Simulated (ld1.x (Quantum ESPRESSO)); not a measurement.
# Pseudopotential generation for calcium: RRKJ, LDA (PZ), scalar-relativistic.

Ca (Z = 20), norm-conserving RRKJ (Kleinman–Bylander form), made with ld1.x (Quantum ESPRESSO) 7.5 (LDA (PZ), scalar-relativistic). Core [Ne], reference 3s2 3p6 3d0 4s2 4p0. Waves: 3s (bound): rc 1.60 bohr; 3p (bound): rc 1.95 bohr; 3d (bound, empty): rc 2.85 bohr. Local part: the d channel. Core correction: a·sin(br)/r model core inside 1.15 bohr.

Occupied shells without a wave of their own: 4s. They enter only through the test configuration that unscreens the potential, and ld1.x also counts them in the model core charge.

Task: Estimate the cutoffs (Ry, on a coarse ladder) from which the occupation-weighted sum of valence levels, in a spherical-Bessel basis at the reference potential, stays within 10 and 1 mRy of its value at 400 Ry.

Result: 35 Ry and 45 Ry.

Task: Does the potential have ghost states?

Result: No extra level below or beside the all-electron valence levels (s, p, d, f tested).

Task: Tests: 3s2 3p6 3d0 4s1 4p0; 3s2 3p6 3d0 4s0 4p0; 3s2 3p6 3d0 4s1.5 4p0; 3s2 3p6 3d0 4s0 4p2; 3s2 3p5 3d0 4s2 4p0; 3s2 3p6 3d0 4s1 4p1; 3s2 3p6 3d0 4s0 4p1. Which has the largest error in its energy relative to the reference configuration, and how large is it?

Result: 3s2 3p6 3d0 4s0 4p0, with -1882 meV (all-electron minus pseudo) on +18.41 eV.

ld1.x takes every shell without a wave as core, so the model core holds the 4s electrons as well and exchange and correlation see them twice. This cancels in the reference configuration, but the file is broken for other ones, and its errors say nothing about a proper core correction.

Time and hardware: the calculation behind this took 2.8 s on one thread (processor not recorded).
